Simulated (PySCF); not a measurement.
Isomers of CH5NSi2. All species are isolated molecules in the gas phase. One relaxed conformer stands for each flexible species; it need not be the lowest. Strings in code marks are SMILES.

The four lowest singlet excitations (Tamm–Dancoff). These are B3LYP-D3(BJ)/def2-TZVP (PySCF) values and carry that method's errors. B3LYP has the VWN-RPA correlation part, as in Gaussian. Excitations are Tamm–Dancoff values on a coarser integration grid. The basis has no diffuse functions, so Rydberg states are missing or too high.

```csv
state,energy (eV),wavelength (nm),oscillator strength
S1,2.97,418,0.000
S2,4.46,278,0.000
S3,4.72,262,0.043
S4,5.08,244,0.023
```

### Question
Say which member gives these states.
(A) `N[SiH]=C=[SiH2]`
(B) `N=C=[SiH][SiH3]`
(C) `[H]/N=[SiH]\C=[SiH2]` (N–Si–C–Si torsion 180°)
(D) `[H]/N=[SiH]/[SiH]=C` (C–Si–Si–N torsion 180°)

### Answer
A, `N[SiH]=C=[SiH2]`
